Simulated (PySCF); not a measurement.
CN, doublet (typed; the unrestricted solution is spin-contaminated), geometry from GFN2-xTB.

Here is a job for PySCF.
```python
from pyscf import gto, scf, mp

mol = gto.M(
    atom='''
C    -0.000000   -0.000000   -0.611549
N     0.000000    0.000000    0.524185
''',
    basis='def2-tzvpd',
    charge=0,
    spin=1,
    verbose=4,
)

mf = scf.UHF(mol)
mf.kernel()

pt = mp.MP2(mf, frozen=2)
pt.kernel()
print('E(MP2) = %.10f' % pt.e_tot)
```

Q: What does this run give for the number of basis functions, nuclear repulsion energy, SCF-reference <S^2>, SCF-reference Mulliken (on the basis functions themselves) charges in atom order?

A: 
| Property | Value |
|---|---|
| number of basis functions | 74 |
| nuclear repulsion energy | 19.5692 Eh |
| SCF-reference <S^2> | 1.030 |
| SCF-reference Mulliken (on the basis functions themselves) charges in atom order | C1 0.20, N2 -0.20 |

These values belong to the state on which the SCF converged, which isn't shown to be the lowest.
